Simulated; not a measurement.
Gas-phase electronic energies from the program, PBE0-D4/def2-TZVP geometries. CCSD(T)/CBS is the MP2 limit (def2-TZVPP, def2-QZVPP) plus CCSD(T) − MP2 in def2-TZVPP, frozen cores. DFT in def2-TZVPP. Each species was taken in one conformer, which may not be the lowest.

`B/C(C)=C/C` + `CCCN` → `CCCNC` + `BC(=C)C`  (substitution at a C–C bond)

| level | ΔE (kJ/mol) |
| --- | --- |
| r2SCAN-D4 | 45.0 |
| ωB97X-V | 38.7 |
| PBE | 45.3 |
| SCS-MP2/def2-TZVPP | 38.4 |
| CCSD(T)/def2-TZVPP | 38.6 |
| MP2/def2-QZVPP | 43.2 |
| SCS-MP2/def2-QZVPP | 39.6 |
| HF/CBS(def2) | 34.1 |

**Question.** What does CCSD(T)/CBS give? (Best estimate.)

**Answer.** The program gave: +40.6 kJ/mol. The listed levels differ from it by 4.4, -1.9, 4.7, -2.2, -2.0, 2.6, -1.0, -6.5 kJ/mol.

Largest T1 diagnostic among the species: 0.010.

In def2-TZVPP, CCSD(T) changes the Hartree–Fock value by +4.7 kJ/mol (the triples alone add +1.0 kJ/mol) and MP2 changes it by +8.1 kJ/mol.

CCSD(T)/CBS has its own doubt, a few kJ/mol and more with outer-core shells, so smaller differences from it don't rank the levels.

Wall times of runs on species here (11 to 16 atoms): PBE0-D4/def2-TZVPP single point (4 runs), 1.9 to 3.3 s each; CCSD(T)/def2-TZVPP single point (4 runs), 73 s to 5.9 min each. They ran on 2 to 4 threads of various Arm Neoverse and Intel Xeon processors. The hosts were shared, and the program was a development build.
